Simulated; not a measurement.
Some isomers of CH7ClNSi2, charge -1, singlet:

A. [CH2-][Si@H](Cl)N[SiH3]
B. C[Si@H](Cl)N[SiH2-]
C. C[Si-](Cl)N[SiH3]
D. C[Si@H](Cl)[N-][SiH3]

Quantity: relative energy (enthalpy at 298 K, with B3LYP-D3(BJ) rigid-rotor harmonic-oscillator terms), kJ/mol. Structures are relaxed separately at B3LYP-D3(BJ)/def2-TZVP, one conformer each, not searched for the lowest. Frequencies are from the program. Cores are frozen in the correlated levels unless marked. Spin-orbit coupling is left out. Non-relativistic. CBS(X,Y): correlation extrapolated as X^-3; Hartree-Fock from the larger set. Anions need diffuse functions, which plain sets lack and def2-D sets hold few of. Values are relative to the lowest entry of each level; other isomers of the formula, not listed, may lie lower.

```tsv
	BLYP-D4/def2-TZVPD (unnamed code + dftd4)	revPBE/def2-TZVPD	LC-wPBE-D4/def2-TZVPD (unnamed code + dftd4)	CCSD(T)/CBS(aug-cc-pV(T+d)Z,aug-cc-pV(Q+d)Z)
A	99.5	103.0	106.9	…
B	82.2	82.4	88.4	…
C	64.5	68.1	84.4	…
D	0.0	0.0	0.0	…
```

Q: Fill in the missing entries.

A: 
- A, CCSD(T)/CBS(aug-cc-pV(T+d)Z,aug-cc-pV(Q+d)Z): 103.2
- B, CCSD(T)/CBS(aug-cc-pV(T+d)Z,aug-cc-pV(Q+d)Z): 90.7
- C, CCSD(T)/CBS(aug-cc-pV(T+d)Z,aug-cc-pV(Q+d)Z): 80.2
- D, CCSD(T)/CBS(aug-cc-pV(T+d)Z,aug-cc-pV(Q+d)Z): 0.0
